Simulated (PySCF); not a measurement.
# Basis-set dependence of the excitation energy of Ra⁺

Ra⁺ [Rn] 7s1 (2S) → Ra⁺ [Rn] 6d1 (2D). Calculated with PySCF 2.14 from differences of total energies of unrestricted determinants, without spin-orbit coupling. Values in eV.

| basis | Hamiltonian | functions | UHF | r2SCAN | PBE0 |
| --- | --- | --- | --- | --- | --- |
| aug-cc-pVDZ-X2C | spin-free X2C | 70 | 1.672 | 1.281 | 1.396 |
| ANO-RCC-VTZP | spin-free X2C | 97 | 1.706 | 1.407 | 1.529 |
| aug-cc-pVTZ-X2C | spin-free X2C | 100 | 1.609 | 1.254 | 1.382 |
| cc-pVQZ-X2C | spin-free X2C | 109 | 1.604 | 1.241 | 1.365 |
| aug-cc-pwCVTZ-X2C | spin-free X2C | 125 | 1.599 | n/a | n/a |

Reference for a calculation without spin-orbit coupling: 1.622 eV (measured, between term centres; NIST).
